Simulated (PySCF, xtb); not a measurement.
Ga(H)(OH)2(OH2) (GaH₅O₃), SMILES O.[OH][GaH][OH] (of its parts, which are bonded in the computed structure), neutral, multiplicity 1.

GFN2-xTB run with xtb at its own geometry gives an orbital gap of 6.96 eV and a dipole moment of 1.60 D.

The structure is a stationary point at ωB97X-D3(BJ)/def2-SVP. The values are those of a single conformer.

What does HF/def2-TZVP (PySCF) give? (The exact figures need the calculation; the answer reports its results.)

gap 15.04 eV (levels -11.94 and 3.10 eV), dipole 1.12 D.
